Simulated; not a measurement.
Isolated molecules relaxed with PBE0-D4/def2-TZVP; ΔE leaves out vibrations. CCSD(T)/CBS is the MP2 limit (def2-TZVPP, def2-QZVPP) plus CCSD(T) − MP2 in def2-TZVPP, frozen cores. This one scheme is used for every species. Functionals use def2-TZVPP. B3LYP here is the variant with VWN-RPA as its local correlation; programs differ in this. For Ga outer-core shells are correlated without core-valence functions, which leaves a few kJ/mol of doubt a bond. Scalar relativity is left out up to krypton. Each species was taken in one conformer, which may not be the lowest.

Reaction (ligand exchange at a Ga–C bond): `C[CH2][GaH][CH3]` + H–F → `[CH3][GaH][F]` + `CC`

```json
{"level": "LDA (SPW92)", "ΔE (kcal/mol)": "-29.3", "difference from CCSD(T)/CBS": "-0.4"}
{"level": "PBE-D4", "ΔE (kcal/mol)": "-30.5", "difference from CCSD(T)/CBS": "-1.6"}
{"level": "revPBE-D4", "ΔE (kcal/mol)": "-29.8", "difference from CCSD(T)/CBS": "-0.9"}
{"level": "BLYP-D4", "ΔE (kcal/mol)": "-32.8", "difference from CCSD(T)/CBS": "-3.9"}
{"level": "r2SCAN-D4", "ΔE (kcal/mol)": "-33.0", "difference from CCSD(T)/CBS": "-4.1"}
{"level": "B97M-V", "ΔE (kcal/mol)": "-34.7", "difference from CCSD(T)/CBS": "-5.8"}
{"level": "PBE0-D4", "ΔE (kcal/mol)": "-30.0", "difference from CCSD(T)/CBS": "-1.1"}
{"level": "B3LYP-D4", "ΔE (kcal/mol)": "-32.5", "difference from CCSD(T)/CBS": "-3.6"}
{"level": "r2SCANh-D4", "ΔE (kcal/mol)": "-32.6", "difference from CCSD(T)/CBS": "-3.7"}
{"level": "r2SCAN0-D4", "ΔE (kcal/mol)": "-32.0", "difference from CCSD(T)/CBS": "-3.1"}
{"level": "BHLYP-D4", "ΔE (kcal/mol)": "-33.1", "difference from CCSD(T)/CBS": "-4.2"}
{"level": "CAM-B3LYP-D4", "ΔE (kcal/mol)": "-33.6", "difference from CCSD(T)/CBS": "-4.7"}
{"level": "ωB97X-V", "ΔE (kcal/mol)": "-32.8", "difference from CCSD(T)/CBS": "-3.9"}
{"level": "ωB97M-V", "ΔE (kcal/mol)": "-31.7", "difference from CCSD(T)/CBS": "-2.8"}
{"level": "PBE-QIDH", "ΔE (kcal/mol)": "-30.8", "difference from CCSD(T)/CBS": "-1.9"}
{"level": "PBE", "ΔE (kcal/mol)": "-32.0", "difference from CCSD(T)/CBS": "-3.1"}
{"level": "revPBE", "ΔE (kcal/mol)": "-32.8", "difference from CCSD(T)/CBS": "-3.9"}
{"level": "BLYP", "ΔE (kcal/mol)": "-35.9", "difference from CCSD(T)/CBS": "-7.0"}
{"level": "PBE0", "ΔE (kcal/mol)": "-31.4", "difference from CCSD(T)/CBS": "-2.5"}
{"level": "B3LYP", "ΔE (kcal/mol)": "-35.0", "difference from CCSD(T)/CBS": "-6.1"}
{"level": "r2SCANh", "ΔE (kcal/mol)": "-33.1", "difference from CCSD(T)/CBS": "-4.2"}
{"level": "r2SCAN0", "ΔE (kcal/mol)": "-32.5", "difference from CCSD(T)/CBS": "-3.6"}
{"level": "BHLYP", "ΔE (kcal/mol)": "-35.3", "difference from CCSD(T)/CBS": "-6.4"}
{"level": "CAM-B3LYP", "ΔE (kcal/mol)": "-35.1", "difference from CCSD(T)/CBS": "-6.2"}
{"level": "LC-ωPBE", "ΔE (kcal/mol)": "-32.7", "difference from CCSD(T)/CBS": "-3.8"}
{"level": "RPA@PBE/def2-TZVPP", "ΔE (kcal/mol)": "-30.0", "difference from CCSD(T)/CBS": "-1.1"}
{"level": "HF/def2-SVP", "ΔE (kcal/mol)": "-39.3", "difference from CCSD(T)/CBS": "-10.4"}
{"level": "MP2/def2-SVP", "ΔE (kcal/mol)": "-35.6", "difference from CCSD(T)/CBS": "-6.7"}
{"level": "CCSD/def2-SVP", "ΔE (kcal/mol)": "-36.2", "difference from CCSD(T)/CBS": "-7.3"}
{"level": "CCSD(T)/def2-SVP", "ΔE (kcal/mol)": "-35.8", "difference from CCSD(T)/CBS": "-6.9"}
{"level": "HF/def2-TZVPP", "ΔE (kcal/mol)": "-37.5", "difference from CCSD(T)/CBS": "-8.6"}
{"level": "MP2/def2-TZVPP", "ΔE (kcal/mol)": "-29.7", "difference from CCSD(T)/CBS": "-0.8"}
{"level": "SCS-MP2/def2-TZVPP", "ΔE (kcal/mol)": "-31.6", "difference from CCSD(T)/CBS": "-2.7"}
{"level": "CCSD/def2-TZVPP", "ΔE (kcal/mol)": "-30.9", "difference from CCSD(T)/CBS": "-2.0"}
{"level": "CCSD(T)/def2-TZVPP", "ΔE (kcal/mol)": "-30.2", "difference from CCSD(T)/CBS": "-1.3"}
{"level": "HF/def2-QZVPP", "ΔE (kcal/mol)": "-38.0", "difference from CCSD(T)/CBS": "-9.1"}
{"level": "MP2/def2-QZVPP", "ΔE (kcal/mol)": "-29.1", "difference from CCSD(T)/CBS": "-0.2"}
{"level": "SCS-MP2/def2-QZVPP", "ΔE (kcal/mol)": "-31.2", "difference from CCSD(T)/CBS": "-2.3"}
{"level": "HF/CBS(def2)", "ΔE (kcal/mol)": "-38.0", "difference from CCSD(T)/CBS": "-9.1"}
{"level": "MP2/CBS(def2)", "ΔE (kcal/mol)": "-28.4", "difference from CCSD(T)/CBS": "0.5"}
{"level": "CCSD(T)/CBS", "ΔE (kcal/mol)": "-28.9", "difference from CCSD(T)/CBS": "0"}
```

Largest T1 diagnostic among the species: 0.013.

From r2SCAN to r2SCAN0 (25 % exact exchange), in def2-TZVPP and without D4, ΔE moves by +0.9 kcal/mol. The D4 term adds +2.5 kcal/mol with B3LYP and +1.4 kcal/mol with PBE0; it sums over pairs of atoms, weighted by their polarisabilities, and B3LYP, whose exchange is more repulsive, gets the larger term.

CCSD(T)/CBS has its own doubt, a few kJ/mol and more with outer-core shells, so smaller differences from it don't rank the levels.

Wall times of runs on species here (2 to 13 atoms): BLYP-D4/def2-TZVPP single point (4 runs), 0.15 to 1.9 s each on 2 to 4 threads; CCSD(T)/def2-SVP single point (4 runs), 0.15 to 7 s each on 2 to 4 threads; r2SCAN0-D4/def2-TZVPP single point (4 runs), 0.45 to 4.5 s each on 2 to 4 threads; r2SCANh-D4/def2-TZVPP single point (4 runs), 0.45 to 4.7 s each on 2 to 4 threads; PBE0-D4/def2-TZVP relaxation (4 runs), 0.76 to 42 s each on 2 to 4 threads; CCSD(T)/def2-QZVPP single point (2 runs), 0.75 s to 4.8 min each on 2 threads. The processor wasn't recorded. The program was a development build.
